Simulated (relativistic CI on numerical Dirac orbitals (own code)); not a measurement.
# Electric-dipole transitions in Rn81+

Computed by Dirac-Coulomb-Breit CI, KLI orbitals optimised for each configuration, a model potential for QED, unscaled Slater integrals (own radial code, finite nucleus).

CI space (outside the closed core 1s2): 2s2 2p, 2s 2p2, 2p3, 2s2 3s, 2p2 3s, 2s2 3p, 2p2 3p, 2p2 3d, 2s2 3d, 2s 2p 3s, 2s 2p 3p, 2s 2p 3d, 2s2 4s, 2s2 4p, 2s2 4d, 2s2 4f. Levels of other configurations are missing.

```
λ vac (Å)               Lower                  Upper   A (s⁻¹)  E lower (eV)  E upper (eV)
   0.7607   2s 2p2 4P_3/2 [4]  2s 2p 3d 4D°_3/2 [65]  2.35e+15        3205.2       19503.0
   0.7610  2s2 2p 2P°_1/2 [1]     2s2 3d 2D_3/2 [27]  3.01e+15           0.0       16291.5
   0.7611   2s 2p2 4P_3/2 [4]  2s 2p 3d 4D°_5/2 [64]  1.40e+15        3205.2       19495.3
   0.7620   2s 2p2 2D_3/2 [7]  2s 2p 3d 2F°_5/2 [72]  2.96e+15        3343.3       19613.3
   0.7627   2s 2p2 2D_5/2 [5]  2s 2p 3d 2F°_7/2 [66]  3.04e+15        3248.5       19505.5
   0.7631   2s 2p2 2D_5/2 [5]  2s 2p 3d 4D°_5/2 [64]  1.57e+15        3248.5       19495.3
   0.7639    2p3 2D°_5/2 [13]    2p2 3d 2F_7/2 [122]  3.01e+15        6620.7       22851.0
   0.7644   2s 2p2 4P_1/2 [2]  2s 2p 3d 4D°_1/2 [36]  3.81e+15         358.5       16577.6
   0.7646   2s 2p2 4P_1/2 [2]  2s 2p 3d 2P°_3/2 [35]  3.61e+15         358.5       16573.3
   0.7664     2p3 2P°_3/2 [8]     2p2 3d 2D_3/2 [94]  3.39e+15        3710.8       19887.3
   0.7667     2p3 2P°_3/2 [8]     2p2 3d 2D_5/2 [93]  3.82e+15        3710.8       19881.5
   0.9137  2s2 2p 2P°_3/2 [3]     2s2 3d 2D_5/2 [33]  2.31e+15        2950.8       16520.1
   0.9147   2s 2p2 4P_5/2 [9]  2s 2p 3d 4D°_7/2 [76]  3.93e+15        6174.3       19729.5
   0.9151   2s 2p2 4P_5/2 [9]  2s 2p 3d 2D°_5/2 [75]  2.24e+15        6174.3       19723.1
   0.9152    2p3 2P°_3/2 [15]    2p2 3d 2D_5/2 [132]  2.22e+15        9603.3       23150.1
   0.9154   2s 2p2 4P_3/2 [4]  2s 2p 3d 4P°_5/2 [37]  2.66e+15        3205.2       16749.1
   0.9160  2s 2p2 2P_3/2 [11]  2s 2p 3d 2D°_5/2 [89]  3.44e+15        6311.1       19847.0
   0.9160   2s 2p2 2D_5/2 [5]  2s 2p 3d 2F°_7/2 [38]  2.97e+15        3248.5       16783.2
   0.9182    2p3 4S°_3/2 [12]    2p2 3d 2D_5/2 [100]  3.06e+15        6598.4       20102.0
   0.9187    2p3 2P°_3/2 [15]    2p2 3d 2P_3/2 [131]  4.35e+15        9603.3       23099.4
   0.9188    2p3 2P°_3/2 [15]    2p2 3d 2D_5/2 [130]  3.69e+15        9603.3       23097.9
   0.9191    2p3 2D°_5/2 [13]    2p2 3d 2F_7/2 [101]  4.73e+15        6620.7       20109.8
   0.9195    2p3 4S°_3/2 [12]     2p2 3d 2F_5/2 [99]  1.64e+15        6598.4       20082.7
   0.9215   2s 2p2 2P_1/2 [6]  2s 2p 3d 2P°_3/2 [40]  2.15e+15        3342.3       16796.9
   0.9216   2s 2p2 2D_3/2 [7]  2s 2p 3d 2F°_5/2 [39]  2.32e+15        3343.3       16796.7
   0.9216     2p3 2P°_3/2 [8]     2p2 3d 2D_5/2 [43]  2.93e+15        3710.8       17164.0
   0.9234    2p3 2P°_1/2 [14]    2p2 3d 2D_3/2 [102]  2.85e+15        6694.6       20121.7
   2.6146  2s2 3d 2D_3/2 [27]   2s2 4f 2F°_5/2 [109]  6.19e+14       16291.5       21033.4
   2.7205  2s2 3d 2D_5/2 [33]   2s2 4f 2F°_7/2 [110]  4.81e+14       16520.1       21077.5
   3.6898  2s2 2p 2P°_3/2 [3]     2s 2p2 2P_3/2 [11]  8.67e+13        2950.8        6311.1
```

Terms are leading LS components. Brackets give the number of a level in order of energy, since labels repeat. The list gives strong lines, with weight on those to low levels, without lines whose two gauges differ by over a factor of 2.5. Levels whose partners in the same complex of configurations lie outside the list can be far off, and so can their lines. Rates are taken at the computed energies, electric ones in the length gauge.

At this charge energies of transitions that change n are usually good to better than 1 %, and those within a shell (Δn = 0) to a few per cent.

LS names give the leading component of a level, which can be under half, so a name can repeat, a term be missing and a line seem to break the LS rules.

Run time: the run behind this took 0.34 s of wall time on one thread (processor not recorded).
